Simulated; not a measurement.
These are the eigenvalues of the occupied orbitals of an atom or ion with whole-number occupations (eV). All-electron calculation, scalar-relativistic Kohn-Sham, r2SCAN, spin-polarised, spherical densities, finite nucleus; meta-GGA in the generalised Kohn-Sham scheme; Fermi nuclear charge, rms radius of each element as measured or else 0.836 A^(1/3) + 0.57 fm. Program: a radial shooting solver on a logarithmic mesh with Libxc functionals.

1s up: -150102.2
1s down: -150102.2
2s up: -29289.82
2s down: -29289.82
2p up: -23313.69
2p down: -23313.69
3s down: -7649.447
3s up: -7649.446
3p down: -6024.040
3p up: -6024.038
3d up: -4831.253
3d down: -4831.253
4s up: -2071.783
4s down: -2071.774
4p up: -1542.001
4p down: -1541.990
4d up: -1085.078
4d down: -1085.066
4f up: -629.6911
4f down: -629.6837
5s up: -484.2761
5s down: -484.2756
5p down: -314.5936
5p up: -314.5905
5d up: -156.4551
5d down: -156.4493
6s down: -72.0887
6s up: -72.0846
6p up: -33.5306
6p down: -33.4540
5f up: -12.9512
5f down: -12.8988
7s up: -10.2257

Which element is it, and in what charge state? The configuration may be excited. Open shells, if any, are filled with parallel spins first.

Answer. Z = 102, nobelium, charge +1: No+ in [Rn] 5f14 7s1. The list shows which subshells hold electrons but not how many an open one holds; the 1s level, -5516.2 hartree, gives Z - s = 105.0 by -(Z - s)^2/2, which with screening and relativity narrows Z to a few neighbours, and the depths of the outer levels then fix element, charge and occupations together.

The run behind this took 0.6 s of wall time on one thread (processor not recorded).
